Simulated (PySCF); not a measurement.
A PySCF script (with the pyscf-properties extension) for the NMR shieldings of SMILES C=C(Br)[Si@@H](/C=C\C#N)NC, C$_{6}$H$_{9}$BrN$_{2}$Si, on a GFN2-xTB geometry:

```python
import basis_set_exchange as bse
import numpy as np
from pyscf import gto, dft
from pyscf.prop import nmr

atoms = """
C     2.379785   -1.219584   -1.152160
C     2.104861   -0.467703   -0.103320
Br    3.522284    0.535308    0.715917
Si    0.455366   -0.214488    0.788978
C     0.224001    1.671597    0.875586
C    -0.529745    2.391662    0.039688
C    -1.271205    1.818160   -1.010533
N    -1.884184    1.371264   -1.872136
N    -0.699684   -1.161016   -0.044597
C    -2.058159   -1.314720    0.424592
H     3.364577   -1.300677   -1.584856
H     1.598808   -1.797922   -1.615758
H     0.538846   -0.711671    2.165416
H     0.762459    2.212442    1.644244
H    -0.620983    3.470228    0.113304
H    -0.665815   -1.187409   -1.053023
H    -2.712894   -0.519641    0.056829
H    -2.061874   -1.291886    1.511324
H    -2.456249   -2.274696    0.093044
"""
names = dict.fromkeys(["C", "Br", "Si", "N", "H"], "pcSseg-1")
basis = {el: gto.basis.parse(bse.get_basis(n, elements=[el], fmt="nwchem")) for el, n in names.items()}
mol = gto.M(atom=atoms, basis=basis, charge=0, verbose=0)
mf = dft.RKS(mol, xc="PBE0")
mf.grids.level = 2
mf.grids.alignment = dft.numint.BLKSIZE   # the property module wants whole blocks of grid points
mf.conv_tol = 1e-9
mf.kernel()

calc = nmr.RKS(mf)   # GIAO
C = mf.mo_coeff
Co = C[:, mf.mo_occ > 0]
resp = mf.gen_response(singlet=True, hermi=2)
def vind(x):   # induced exchange potential for any number of trial vectors
    d = np.einsum("pi,xij,qj->xpq", C, 2 * x.reshape(-1, C.shape[1], Co.shape[1]), Co, optimize=True)
    return np.einsum("xpq,pi,qj->xij", resp(d - d.transpose(0, 2, 1)), C, Co, optimize=True).ravel()
mo1, _ = nmr.rhf.solve_mo1(calc, with_cphf=vind)
sigma = calc.kernel(mo1)
for i, s in enumerate(sigma):   # ppm
    print("%2d %-2s %9.2f" % (i, mol.atom_pure_symbol(i), np.trace(s) / 3))
```

Q: What does it print?

A: 
```
 0 C      47.89
 1 C      36.35
 2 Br   2004.59
 3 Si    387.40
 4 C      17.64
 5 C      65.37
 6 C      63.43
 7 N     -52.20
 8 N     240.35
 9 C     155.72
10 H      25.12
11 H      25.37
12 H      26.75
13 H      24.11
14 H      25.52
15 H      30.89
16 H      28.25
17 H      29.16
18 H      28.70
```

These numbers come from an equivalent density-fitted implementation of the same equations, which agrees with the script to about 0.01 ppm for H and up to a few tenths of a ppm for heavy atoms, so last digits may differ.

Relativistic effects, spin–orbit coupling among them, are left out; they matter for Br and for the light atoms bonded to it.

Size and cost of the density-fitted run: 246 basis functions, 73 s wall time on 1 thread of an Arm Neoverse V1, shared host; peak memory 1.2 GiB.
